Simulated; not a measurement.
The structure below was handed to an optimiser as a first guess. TaH5, start shape: trigonal bipyramidal.

```xyz
6

Ta     0.0000     0.0000     0.0000
H      0.0000     0.0000     2.0605
H      0.0000     0.0000    -2.0605
H      2.0605     0.0000     0.0000
H     -1.0302     1.7844     0.0000
H     -1.0302    -1.7844     0.0000
```
Charge 0, spin multiplicity 1.

Level of theory: PBE0-D3(BJ)/def2-TZVP with def2 ECPs, restricted as run.

After 12 energy evaluations the energy has fallen by 274.9 kJ/mol and the intended bonds are there, in a shape that is five-coordinate with largest angles of 124° and 124°. The end point (C4v): minimum.

Final distances Ta1–H2 1.754 Å, Ta1–H3 1.754 Å, Ta1–H4 1.790 Å, Ta1–H5 1.754 Å, Ta1–H6 1.754 Å; angles at Ta1 77, 77, 77, 77, 118, 118, 118, 118, 124, 124°.

Spin–orbit coupling is left out, which matters for heavy atoms. Bonds are judged by distance (1.2 times the sum of covalent radii, 1.32 for bridging hydrogen, 1.5 where pieces are held stiffly; atoms across a flat four-ring of two O, N, S or halogen bridges, and doubly bridged s-block atoms, are not joined).
